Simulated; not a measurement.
`C[SiH]([NH])F`• → `C[N][SiH2]F`•  (isomerisation)

Isolated molecules relaxed with PBE0-D4/def2-TZVP; ΔE leaves out vibrations. CCSD(T)/CBS adds triple-zeta CCSD(T) − MP2 to the extrapolated MP2 energy (def2 sets, frozen cores). Open shells (•) are unrestricted, without spin–orbit coupling. Each species was taken in one conformer, which may not be the lowest.

`C[SiH]([NH])F`•:

Z-matrix (Å, degrees):
```
C
Si 1 1.852
H 1 1.092 2 110.9
H 1 1.092 2 110.3 3 -120.1
H 1 1.093 2 110.1 3 120.0
N 2 1.731 1 109.0 3 61.8
F 2 1.606 1 108.5 3 -62.7
H 2 1.485 1 113.1 3 179.0
H 6 1.020 2 117.9 1 -124.8
```

`C[N][SiH2]F`•:

Cartesian coordinates in Å:
```
C 0.990 0.778 -0.649
N -0.378 0.640 -0.300
Si -0.994 -0.678 0.621
F -2.553 -0.455 0.847
H 1.227 1.806 -0.937
H 1.701 0.441 0.119
H 1.186 0.151 -1.536
H -0.351 -0.730 1.959
H -0.828 -1.953 -0.124
```

| species | CCSD(T)/CBS(def2) energy (Eh) |
| --- | --- |
| `C[SiH]([NH])F`• | -484.66437 |
| `C[N][SiH2]F`• | -484.63769 |

(1) Work out ΔE.

Largest T1 diagnostic among the species: 0.015.

## Answers

(1) ΔE = (-484.63769) − (-484.66437) = 0.02668 Eh = +16.7 kcal/mol.

From PBE to PBE0 (25 % exact exchange), in def2-TZVPP and without D4, ΔE moves by +0.9 kcal/mol. At CCSD(T), def2-SVP lies −3.1 kcal/mol from the extrapolated value and def2-TZVPP −0.2 kcal/mol.

Wall-clock times of runs on species here (9 atoms): PBE0-D4/def2-TZVPP single point (2 runs), 3.8 to 4 s each; CCSD(T)/def2-SVP single point (2 runs), 6.5 to 7.5 s each; PBE0-D4/def2-TZVP vibrational analysis (2 runs), 69 to 72 s each; CCSD(T)/def2-TZVPP single point (2 runs), 2.9 to 3.5 min each. They ran on 4 threads of Arm Neoverse V2. The hosts were shared with other jobs. The program was a development build.
